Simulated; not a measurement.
All-electron atom: the mendelevium ion Md4+ in [Rn] 5f10 6d1 (not the ground configuration).

Calculated with a radial shooting solver on a logarithmic mesh with Libxc functionals: scalar-relativistic Kohn-Sham, exchange-only B88, spin-polarised, spherical densities, point nucleus; open shells are filled with parallel spins first (spin-orbit coupling, left out, can overturn this in heavy ions).

Energy parts (hartree):
total: -35646.0601
kinetic: 44093.6111
electron-nucleus: -92067.2360
Hartree: 12882.8888
exchange: -555.3241

Orbitals (lengths in bohr, moments of r in powers of bohr):
orbital  occ.  eigenvalue (hartree)      <r>
1s up       1             -5393.288  0.01176
1s down     1             -5393.288  0.01176
2s up       1             -1048.025  0.04938
2s down     1             -1048.023  0.04938
2p up       3             -836.1328  0.04751
2p down     3             -836.1310  0.04751
3s up       1             -273.6732   0.1278
3s down     1             -273.6480   0.1278
3p up       3             -216.1751   0.1346
3p down     3             -216.1480   0.1346
3d up       5             -173.9165   0.1231
3d down     5             -173.8945   0.1231
4s up       1             -74.79081   0.2743
4s down     1             -74.77386   0.2743
4p up       3             -56.11665   0.3003
4p down     3             -56.10252   0.3003
4d up       5             -40.01692   0.3102
4d down     5             -40.00084   0.3102
4f up       7             -23.84564   0.2995
4f down     7             -23.82057   0.2994
5s up       1             -18.81623   0.5548
5s down     1             -18.73697   0.5540
5p up       3             -12.81001   0.6308
5p down     3             -12.71041   0.6298
5d up       5              -7.24826   0.7242
5d down     5              -7.13574   0.7233
5f up       7              -2.12885   0.9741
5f down     3              -2.01517   0.9794
6s up       1              -4.12353    1.185
6s down     1              -4.02155    1.189
6p up       3              -2.62611    1.460
6p down     3              -2.54062    1.468
6d up       1              -1.36223    2.031
6d down     0              -1.29639    2.057

The highest occupied level is 6d up at -37.068 eV. Summed over all electrons, <r^2> = 46.48 bohr^2, which gives a Langevin (diamagnetic) susceptibility term of -36.8 x 10^-6 cm^3/mol.

Run time: the run behind this took 0.5 s of wall time on one thread of Arm Neoverse N1. The host was shared, so the time is rough.
